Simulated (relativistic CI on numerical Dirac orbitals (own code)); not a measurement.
# Sensitivity of the levels of Ac³⁷⁺ to α and to the nuclear radius

These numbers are calculated, not measured: Dirac-Coulomb-Breit CI, orbitals from a KLI potential per configuration, derivatives by finite differences, unscaled Slater integrals, QED left out (own radial code, finite nucleus).

Configurations in the expansion (outside the closed core [Kr] 4d10): 4f⁶, 4f⁵5s, 4f⁴5s². Levels of other configurations are missing.

With x = (α/α₀)² − 1 an excitation energy changes as ω = ω₀ + qx; K = 2q/ω₀ is the relative enhancement. Terms are leading LS components, so labels can repeat. The field-shift factor is F = δν/δ⟨r²⟩ for the transition from the lowest level.

Lowest level 4f⁶ ⁵D0.

| Level | ω₀ (cm⁻¹) | q (cm⁻¹) | K | F (GHz/fm²) |
| --- | --- | --- | --- | --- |
| 4f⁶ ⁵D1 | 54651.3 | 82740 | 3.03 | 6.89 |
| 4f⁶ ⁷F2 | 90439.7 | 119600 | 2.64 | 10.2 |
| 4f⁶ ⁷F3 | 112242.0 | 130100 | 2.32 | 11.4 |
| 4f⁶ ³H6 | 114093.1 | 80680 | 1.41 | 7.98 |
| 4f⁶ ⁷F4 | 126971.1 | 134100 | 2.11 | 12 |
| 4f⁶ ⁷F5 | 133542.7 | 127400 | 1.91 | 11.6 |
| 4f⁶ ⁷F0 | 133908.5 | 156800 | 2.34 | 13.6 |
| 4f⁶ ⁷F6 | 162402.8 | 160400 | 1.98 | 14.5 |
| 4f⁶ ³F2 | 165693.1 | 119900 | 1.45 | 11.6 |
| 4f⁶ ⁷F1 | 172275.5 | 176700 | 2.05 | 15.8 |
| 4f⁶ ³G3 | 176374.1 | 133500 | 1.51 | 12.8 |
| 4f⁶ ⁷F4 | 188109.7 | 142600 | 1.52 | 13.7 |
| 4f⁶ ⁵L7 | 188952.5 | 152600 | 1.62 | 14.5 |

At this charge energies of transitions that change n are usually good to better than 1 %, and those within a shell (Δn = 0) to a few per cent. Terms inside the open d or f shell come out 10 to 20 % too wide with unscaled integrals.
